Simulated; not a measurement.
The berkelium ion Bk+, configuration [Rn] 5f9 7s1.

Method: Dirac Kohn-Sham, Slater X-alpha with alpha = 0.751, spin-unpolarised, spherical densities, finite nucleus; open shells are shared between the two j in proportion to 2j + 1; Fermi nuclear charge, rms radius 5.82 fm (estimated from 0.836 A^(1/3) + 0.57 fm); computed with a radial shooting solver on a logarithmic mesh with Libxc functionals.

Energy parts (eV):
| part | energy |
|---|---|
| total | -877194.91 |
| kinetic | 1105926.08 |
| electron-nucleus | -2292347.47 |
| Hartree | 324653.51 |
| exchange | -15427.03 |

Orbitals (lengths in bohr, moments of r in powers of bohr):
orbital,occ.,eigenvalue (eV),<r>,small-component weight
1s1/2,2,-131757.1,0.01261,1.44e-01
2s1/2,2,-25142.91,0.05202,3.44e-02
2p1/2,2,-24336.78,0.04174,3.46e-02
2p3/2,4,-19332.90,0.05267,2.86e-02
3s1/2,2,-6463.339,0.1357,1.19e-02
3p1/2,2,-6085.538,0.1270,1.19e-02
3p3/2,4,-4915.851,0.1465,1.01e-02
3d3/2,4,-4312.146,0.1259,1.00e-02
3d5/2,6,-4081.877,0.1316,9.58e-03
4s1/2,2,-1702.242,0.2934,4.42e-03
4p1/2,2,-1527.174,0.2905,4.32e-03
4p3/2,4,-1213.495,0.3284,3.63e-03
4d3/2,4,-933.7285,0.3228,3.42e-03
4d5/2,6,-877.0357,0.3338,3.26e-03
4f5/2,6,-507.8838,0.3180,2.92e-03
4f7/2,8,-492.4125,0.3234,2.86e-03
5s1/2,2,-391.2610,0.6005,1.50e-03
5p1/2,2,-319.9590,0.6200,1.41e-03
5p3/2,4,-240.4885,0.7005,1.15e-03
5d3/2,4,-135.4201,0.7715,9.41e-04
5d5/2,6,-123.5702,0.7995,8.84e-04
5f5/2,3.85714,-11.1791,1.200,4.39e-04
5f7/2,5.14286,-9.6753,1.248,4.14e-04
6s1/2,2,-60.8646,1.328,3.62e-04
6p1/2,2,-39.8830,1.483,2.88e-04
6p3/2,4,-27.5450,1.754,2.04e-04
7s1/2,1,-9.0721,3.596,4.59e-05

The highest occupied level is 7s1/2 at -9.072 eV. The electron density at the nucleus is 9.425e+06 e/bohr^3. Summed over all electrons, <r^2> = 69.49 bohr^2, which gives a Langevin (diamagnetic) susceptibility term of -55 x 10^-6 cm^3/mol.

The calculation behind this took 0.19 s of wall time on one thread (processor not recorded).
